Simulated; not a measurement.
cis-Cu(tfac)2 (C10H8CuF6O4), relaxed as a doublet with UKS PBE-D4/def2-SVP, starting from the GFN2-xTB geometry. Force threshold 0.03 eV/Å.

Another isomer (doublet) lies 0.05 eV lower at PBE-D4/def2-SVP; other spin states weren't run for this one.

Start:

```xyz
29

C    -1.2674   -2.5695   -0.2586
C    -1.1738   -4.0227   -0.6372
C    -2.5031   -2.0904    0.2203
C    -2.6932   -0.7746    0.5952
C    -4.1231   -0.4550    1.0894
C     2.7113    0.7416   -0.6039
C     4.0811    0.3444   -1.0842
C     2.5095    2.0828   -0.2222
C     1.2905    2.5490    0.2305
C     1.2822    4.0504    0.5999
Cu   -0.0283    0.0341    0.0060
F    -4.4489   -1.2148    2.1489
F    -5.0342   -0.7283    0.1400
F    -4.2869    0.8110    1.4437
F     1.6273    4.8090   -0.4540
F     2.1823    4.3150    1.5620
F     0.1043    4.4802    1.0292
O    -0.2289   -1.8823   -0.3965
O    -1.8905    0.1895    0.5951
O     1.8397   -0.1580   -0.5780
O     0.2022    1.9447    0.3865
H    -0.4087   -4.4969   -0.0254
H    -0.8488   -4.0965   -1.6730
H    -2.1198   -4.5362   -0.5078
H    -3.3337   -2.7713    0.2990
H     4.0013   -0.0281   -2.1036
H     4.4467   -0.4754   -0.4693
H     4.7780    1.1740   -1.0487
H     3.3329    2.7740   -0.2834
```

```json
{"step": "1", "energy (eV)": "-79557.9317", "largest force component (eV/Å)": "1.141", "SCF passes": "28"}
{"step": "2", "energy (eV)": "-79558.1154", "largest force component (eV/Å)": "0.370", "SCF passes": "25"}
{"step": "3", "energy (eV)": "-79558.1367", "largest force component (eV/Å)": "0.079", "SCF passes": "25"}
{"step": "4", "energy (eV)": "-79558.1380", "largest force component (eV/Å)": "0.047", "SCF passes": "24"}
{"step": "5", "energy (eV)": "-79558.1385", "largest force component (eV/Å)": "0.067", "SCF passes": "23"}
{"step": "6", "energy (eV)": "-79558.1387", "largest force component (eV/Å)": "0.014", "SCF passes": "18"}
```

Force components are those of the run's own axes.

End:

Cartesian coordinates in Å:
```
C -1.2742 -2.5863 -0.2616
C -1.1430 -4.0410 -0.6500
C -2.5147 -2.0972 0.2187
C -2.7075 -0.7606 0.5995
C -4.1229 -0.3829 1.1048
C 2.7318 0.7430 -0.6048
C 4.0933 0.3107 -1.0987
C 2.5199 2.0906 -0.2207
C 1.2822 2.5623 0.2423
C 1.2128 4.0627 0.6236
Cu -0.0117 0.0143 0.0017
F -4.4488 -1.1294 2.1866
F -5.0452 -0.6339 0.1455
F -4.2024 0.9077 1.4413
F 1.5370 4.8327 -0.4423
F 2.1015 4.3371 1.6079
F -0.0061 4.4127 1.0438
O -0.2152 -1.8866 -0.4009
O -1.8700 0.1941 0.5867
O 1.8454 -0.1756 -0.5743
O 0.1977 1.9193 0.3950
H -0.3526 -4.5125 -0.0313
H -0.8024 -4.1077 -1.7030
H -2.0873 -4.6017 -0.5303
H -3.3621 -2.7899 0.2978
H 3.9972 -0.0834 -2.1310
H 4.4585 -0.5282 -0.4725
H 4.8325 1.1315 -1.0861
H 3.3562 2.7980 -0.2877
```

By distances, no bond broke or formed. The bond that changes most is C1–O18, from 1.25 to 1.28 Å (atoms count from 1).

No frequencies were taken in this run, so the end may be a saddle point.

Run time 34 s (2 threads of AMD EPYC 7R13 on a shared host and a share (18 GiB) of an NVIDIA H100 80GB HBM3), peak host memory 1 GiB.
